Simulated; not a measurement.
The gradient vanishes at this geometry of SiCH4 (point group Cs).

```xyz
6

Si    -0.0413     0.0000    -0.4547
C     -0.2591     0.0000     1.3972
H      1.2703     0.0000    -1.1897
H     -0.8344     1.2128    -0.8601
H     -0.8344    -1.2128    -0.8601
H      0.6991     0.0000     1.9674
```
Charge 0, spin multiplicity 1.

Q: Minimum or saddle, according to PBE-D3(BJ)/def2-TZVP, restricted?

A: First-order saddle, 326i cm⁻¹. Modes (cm⁻¹): 326i, 476, 643, 700, 769, 808, 898, 901, 2109, 2114, 2122, 2921. The lowest imaginary mode moves mainly H6, H4, H5. Stepping along it and relaxing lowers the energy by 74.2 kcal/mol: the atoms rearrange to a network that is planar, 5 bonds (1 C with 3 neighbours, 1 Si with 3 neighbours), SMILES C=[SiH2], and the point group is then C2v (minimum). The finite-difference Hessian keeps the D3 coordination weights fixed. At the first point: The multiplicity was held at 1; other spin states were not compared, and one may lie lower.
